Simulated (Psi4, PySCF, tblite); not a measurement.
Two rigid molecules brought together: C2H6 ··· F2 (SMILES CC and FF). Monomers: optimised at B3LYP-D3(BJ) (def2-TZVP), held rigid. Orientation: lowest of the rigid-body minima from ten starts at GFN2-xTB. R is the distance of the centres of mass, along which the second monomer moves.

- RKS-B3LYP/6-311+G** = PySCF with restricted B3LYP/6-311+G**, spherical d, no counterpoise correction
- RHF/LANL2DZ = restricted Hartree-Fock/LANL2DZ, no counterpoise correction in PySCF
- GFN2-xTB (tblite)
- SAPT0/jun-cc-pVDZ, frozen core (Psi4)

Interaction energies in kcal/mol; the last columns give the difference from SAPT0:

```csv
R / Å,RKS-B3LYP/6-311+G**,RHF/LANL2DZ,GFN2-xTB,SAPT0/jun-cc-pVDZ,RKS-B3LYP/6-311+G** − SAPT0/jun-cc-pVDZ,RHF/LANL2DZ − SAPT0/jun-cc-pVDZ,GFN2-xTB − SAPT0/jun-cc-pVDZ
2.94,1.85,2.37,0.67,1.69,0.16,0.68,-1.01
3.12,0.77,1.08,-0.10,0.64,0.13,0.44,-0.74
3.33,0.20,0.36,-0.42,0.09,0.11,0.27,-0.51
3.54,-0.02,0.07,-0.49,-0.11,0.09,0.18,-0.37
3.73,-0.09,-0.03,-0.46,-0.17,0.08,0.13,-0.29
3.97,-0.10,-0.07,-0.39,-0.16,0.06,0.10,-0.22
4.26,-0.08,-0.05,-0.30,-0.13,0.05,0.08,-0.17
4.54,-0.07,-0.03,-0.22,-0.10,0.03,0.06,-0.12
5.04,-0.06,-0.01,-0.12,-0.05,-0.01,0.05,-0.07
5.72,-0.03,0.00,-0.06,-0.03,-0.01,0.02,-0.03
6.71,0.00,0.00,-0.02,-0.01,0.01,0.01,-0.01
8.03,0.00,0.00,-0.01,0.00,0.00,0.00,0.00
```

RKS-B3LYP/6-311+G** is furthest from SAPT0/jun-cc-pVDZ at 2.94 (0.16 kcal/mol, above); its mean absolute difference over the points is 0.06 kcal/mol.

RHF/LANL2DZ is furthest from SAPT0/jun-cc-pVDZ at 2.94 (0.68 kcal/mol, above); its mean absolute difference over the points is 0.17 kcal/mol.

GFN2-xTB is furthest from SAPT0/jun-cc-pVDZ at 2.94 (-1.01 kcal/mol, below); its mean absolute difference over the points is 0.30 kcal/mol.
